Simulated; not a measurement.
Complexes of Ru with 6 d electrons: PBE-D4/def2-SVP single points on relaxed structures, gas phase. Core potentials for Ru, no spin–orbit coupling. Binding counts from free atoms in the multiplicity of their measured ground term, without zero-point energy. Singlets are spin-restricted. Names give formal oxidation states. The structures are stationary points that may keep the symmetry of their start. Remarks come from the PBE and PBE0 runs and from stability tests at other levels; not every state was tested.

```
                               species  atoms    state            geometry  HOMO (eV)  LUMO (eV)  gap (eV)  binding per atom (eV)  lowest of the spins relaxed  point group (within 0.1 Å)                        remarks
   Ru(C5H4Me)(CO)2(SiH3) (C8H10O2RuSi)     22  singlet    PBE0-D4/def2-SVP      -5.64      -1.69      3.95                   4.97                            –                           –                              –
           RuCp(C5H4SiH3) (C10H12RuSi)     24  singlet  r2SCAN-D4/def2-SVP      -4.76      -0.86      3.90                   4.94                            –                           –                              –
Ru(C5H4Me)(CO)2(SiCl3) (C8H7Cl3O2RuSi)     22  singlet    PBE0-D4/def2-SVP      -6.03      -2.06      3.98                   5.11  singlet, of singlet/triplet                           –                              –
        Ru(C6H6)Cl2(py) (C11H11Cl2NRu)     26  singlet     PBE-D4/def2-SVP      -4.70      -2.43      2.27                   5.04                            –                           –  restricted SCF unstable in HF
           Ru(C5H4SiH3)2 (C10H14RuSi2)     27  singlet     PBE-D4/def2-SVP      -4.88      -1.09      3.79                   4.72  singlet, of singlet/triplet                          C2                              –
                       Ru(P5)2 (P10Ru)     11  singlet    PBE0-D4/def2-SVP      -5.84      -3.52      2.32                   3.79  singlet, of singlet/triplet                           –                              –
             RuCp(CO)2(CN) (C8H5NO2Ru)     17  singlet  r2SCAN-D4/def2-SVP      -6.03      -2.35      3.69                   5.67                            –                           –                              –
       Ru(C5H4Me)(CO)2(CHO) (C9H8O3Ru)     21  singlet     PBE-D4/def2-SVP      -4.88      -2.02      2.85                   5.35                            –                           –                              –
        Ru(C5H4Me)(CO)2(OH) (C8H8O3Ru)     20  singlet  r2SCAN-D4/def2-SVP      -4.37      -1.99      2.38                   5.21                            –                           –                              –
            Ru(C5H4COMe)2 (C14H14O2Ru)     31  singlet     PBE-D4/def2-SVP      -5.13      -2.21      2.92                   5.21                            –                          C2                              –
```

The gap (eV) runs from 2.27 (Ru(C6H6)Cl2(py)) to 3.98 (Ru(C5H4Me)(CO)2(SiCl3)).

Time and hardware: 37 of the runs behind this (inputs of 11 to 31 atoms) needed 2.6 s to 2.3 min of wall time each (median 19 s), on 2 to 4 threads of various AMD EPYC, Arm Neoverse and Intel Xeon processors, plus one NVIDIA H100 GPU for 9 of the runs. Of these: PBE-D4/def2-SVP single point (17 runs, 11 to 31 atoms), 2.6 to 62 s each on 2 to 4 threads, plus one NVIDIA H100 GPU for 3 of the runs; PBE0-D4/def2-SVP single point (22 atoms), 14 s on 4 threads; r2SCAN-D4/def2-SVP relaxation (3 runs, 17 to 24 atoms), 27 to 53 s each on 2 to 4 threads, plus one NVIDIA H100 GPU for one of the runs; PBE-D4/def2-SVP relaxation (4 runs, 21 to 31 atoms), 26 to 59 s each on 2 to 4 threads, plus one NVIDIA H100 GPU for 2 of the runs; PBE0-D4/def2-SVP relaxation (3 runs, 11 to 22 atoms), 61 s to 2.3 min each on 4 threads. Each time covers all that its run computed. The hosts and some GPUs were shared, and the program was a development build.
